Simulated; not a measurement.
Species: N III. Configuration: [He] 2s2 2p1. Method: scalar-relativistic Kohn-Sham, LDA (Slater exchange, Perdew-Zunger correlation), spin-polarised, spherical densities, finite nucleus; open shells are filled with parallel spins first; Fermi nuclear charge, rms radius 2.5582 fm; computed with a radial shooting solver on a logarithmic mesh with Libxc functionals.

Normalised radial functions P(r) = r R(r), r in bohr:

```
   r/bohr * 2s up (the largest magnitude, 0.964, reaches the edge; | marks zero)
  0.01081                             |  *
  0.01321                             |  *
  0.01613                             |   *
  0.01986                             |   *
  0.02426                             |    *
  0.02963                             |     *
  0.03618                             |      *
  0.04455                             |       *
  0.05441                             |        *
  0.06646                             |          *
  0.08183                             |           *
  0.09995                             |           *
   0.1221                             |           *
   0.1503                             |           *
   0.1836                             |         *
   0.2242                             |       *
   0.2739                             |   *
   0.3372                           * |
   0.4118                     *       |
    0.503               *             |
   0.6193        *                    |
   0.7564    *                        |
   0.9239  *                          |
    1.138   *                         |
    1.389       *                     |
    1.697             *               |
    2.073                  *          |
    2.552                       *     |
    3.117                           * |
    3.807                            *|
```

2s up: eigenvalue -49.790 eV, 1 radial node at r = 0.318 bohr, <r> = 1.17 bohr, 90 % of the charge inside 1.82 bohr.

The run behind this needed 0.04 s of wall time on one thread (processor not recorded).
